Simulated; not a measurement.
A nudged elastic band was laid between two geometries of ClFGaH$_{2}$O (6 atoms, charge 0, multiplicity 2).

Computed with an electronic-structure code, UKS BLYP-D4/def2-SVP.

```
movable images  : 5
climbing image  : yes
spring          : 5.0 eV/Å²
optimiser       : quadratic models (default)
start path      : through a guess of the saddle point
force threshold : 0.05 eV/Å
iteration limit : 60
end points      : relaxed
```

Image 0:

```xyz
6
Properties=species:S:1:pos:R:3
Ga -0.173 -0.154 0.476
H 0.507 1.384 0.680
O 1.257 -0.427 -0.705
H 2.050 -0.725 -0.205
Cl -2.143 0.089 -0.415
F -0.038 -1.119 1.963
```

Image 6:

```xyz
6
Properties=species:S:1:pos:R:3
Ga 0.515 0.589 -0.165
H -0.931 -0.069 1.655
O 1.357 -0.931 -0.761
H 2.332 -0.845 -0.739
Cl -1.768 0.330 -0.236
F -0.044 -0.028 2.041
```

Question: What changes between the two ends?

Answer: Bonds broken: Ga1–H2, Ga1–F6. Bonds formed: H2–F6. ClFGaH2O becomes ClGaHO + FH.

Question: Give the energies along the band, and the barrier.

Answer: The forces met the threshold. The highest image is number 2 of 0 to 6, 0.47 eV above the first end and 1.08 eV above the last; the last end lies 0.61 eV below the first. A vibrational analysis at the climbing image gives one clearly imaginary mode, 727i cm⁻¹: a first-order saddle point.

```json
{"image": "0", "path coordinate (Å)": "0.00", "energy (eV)": "0.00", "Ga1–H2 (Å)": "1.69", "Ga1–F6 (Å)": "1.78", "H2–F6 (Å)": "2.86"}
{"image": "1", "path coordinate (Å)": "0.77", "energy (eV)": "0.17", "Ga1–H2 (Å)": "1.73", "Ga1–F6 (Å)": "1.81", "H2–F6 (Å)": "2.23"}
{"image": "2", "path coordinate (Å)": "1.54", "energy (eV)": "0.47", "Ga1–H2 (Å)": "1.80", "Ga1–F6 (Å)": "1.98", "H2–F6 (Å)": "1.36"}
{"image": "3", "path coordinate (Å)": "2.21", "energy (eV)": "-0.24", "Ga1–H2 (Å)": "2.31", "Ga1–F6 (Å)": "2.39", "H2–F6 (Å)": "0.96"}
{"image": "4", "path coordinate (Å)": "2.88", "energy (eV)": "-0.35", "Ga1–H2 (Å)": "2.75", "Ga1–F6 (Å)": "2.45", "H2–F6 (Å)": "0.94"}
{"image": "5", "path coordinate (Å)": "3.55", "energy (eV)": "-0.45", "Ga1–H2 (Å)": "2.71", "Ga1–F6 (Å)": "2.44", "H2–F6 (Å)": "0.94"}
{"image": "6", "path coordinate (Å)": "4.23", "energy (eV)": "-0.61", "Ga1–H2 (Å)": "2.42", "Ga1–F6 (Å)": "2.36", "H2–F6 (Å)": "0.97"}
```

Question: What is the geometry of the highest image?

Answer: 
```xyz
6
Properties=species:S:1:pos:R:3
Ga -0.080 0.022 0.121
H 0.215 0.733 1.748
O 1.259 -0.523 -0.960
H 2.081 -0.696 -0.459
Cl -2.103 0.107 -0.651
F 0.089 -0.595 1.997
```

Question: What are the harmonic wavenumbers there?

Answer: 727i, 114, 145, 165, 258, 390, 406, 498, 666, 814, 1195, 3674 cm⁻¹.

Run time: 70 s on 2 threads of AMD EPYC 9R45 96-Core Processor (Zen 5) (shared host), peak memory 0.18 GiB.
